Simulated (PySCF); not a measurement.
## Computed data sheet: Zr(C5H4Me)I3 (`C[c-]12->[Zr+]345([I])([I])([I])<-[cH]([cH]->3[cH]->41)[cH]->52`)

Compound: Zr(C5H4Me)I3, C6H7I3Zr (singlet state).
Structure used (PBE0-D3(BJ)/def2-SVP), in Å, numbered top down from 1:
```xyz
17
C6H7I3Zr angstrom
Zr    -0.2899   -0.4570   -1.4880
C      0.3460    0.5170    0.7178
C      1.2004    1.7394    0.7965
C     -1.0747    0.4802    0.6733
C     -1.4909   -0.8725    0.6306
C     -0.3306   -1.6863    0.6555
C      0.7970   -0.8319    0.7113
H      2.2068    1.5474    0.3996
H      1.3036    2.0611    1.8456
H      0.7602    2.5735    0.2317
H     -1.7311    1.3490    0.6705
H     -2.5195   -1.2263    0.5682
H     -0.3133   -2.7748    0.6190
H      1.8386   -1.1479    0.7379
I      2.2476   -0.5251   -2.4955
I     -1.3804    1.8004   -2.5644
I     -1.5984   -2.5469   -2.6495
```

PBE0-D3(BJ)/def2-SVP geometry optimisation, gas phase, def2 core potentials past Kr (PySCF):

```yaml
Rotational_constants_A_B_C: 0.261, 0.242, 0.192 GHz
```

wB97X-D/def2-SVPD ground state and vertical TDDFT (core frozen in the response) (PySCF):

```yaml
Dipole_moment: 4.70 D
HOMO_energy: -8.86 eV
LUMO_energy: -0.92 eV
HOMO–LUMO_gap: 7.94 eV
Lowest_singlet_excitation: 3.65 eV (340 nm, f = 0.000)
Strongest_line_among_the_10_lowest_singlet_transitions: S9 at 4.29 eV (289 nm, f = 0.101)
Lowest_triplet_excitation_Tamm–Dancoff: 3.51 eV
Static_isotropic_polarisability: 214.7 au
```

From PBE0/pcSseg-1 (def2-TZVP on I, def2-TZVP on Zr) ground state and GIAO shieldings (PySCF):

```yaml
Lowest_Mulliken_atomic_charge: -0.37 e on C2
Highest_Mulliken_atomic_charge: +0.67 e on Zr1
13C_chemical_shifts_computed_TMS_as_zero_by_class: 136.1 (C2), 120.6 (C4/C7), 120.2 (C5/C6), 19.3 (C3) ppm
1H_chemical_shifts_computed_TMS_as_zero_by_class: 6.91 (H11/H14), 6.69 (H12/H13), 2.38 (H8/H9/H10) ppm
Mayer_bond_orders_between_heavy_atoms: Zr1–C2 0.32, Zr1–C4 0.34, Zr1–C5 0.37, Zr1–C6 0.36, Zr1–C7 0.34, Zr1–I15 1.15, Zr1–I16 1.15, Zr1–I17 1.14, C2–C3 1.09, C2–C4 1.19, C2–C7 1.19, C4–C5 1.23, C5–C6 1.21, C6–C7 1.23
```

Monoisotopic mass (most abundant isotopes): 549.6729 u.

No computed singlet falls in the visible range (750 to 380 nm, 1.65 to 3.26 eV); S1 lies 0.39 eV above its blue end. The dipole equals about 15.7 × 10⁻³⁰ C·m (1 D = 3.33564 × 10⁻³⁰ C·m). The principal polarisabilities are 199.1, 214.7 and 230.4 au; their mean is the isotropic value. The rotational constants make it an asymmetric top with κ = (2B − A − C)/(A − C) = 0.4, nearer the oblate limit (+1). The 10 singlets span 3.65 to 4.65 eV, and their oscillator strengths add up to 0.24. The polarisability is 31.82 Å³ as a volume (1 au = 0.148185 Å³).

Atoms past krypton carry effective core potentials; spin–orbit coupling is left out. Atoms bound to Zr lack the heavy atom's spin–orbit term in their shielding, so their NMR values are less reliable.

For the TDDFT job (wB97X-D/def2-SVPD), time: 11 min wall, 9.6 min CPU (with the writing of density and orbital grids); peak memory 1.8 GiB. Hardware: Intel Xeon at 2.50 GHz, one thread (shared host).
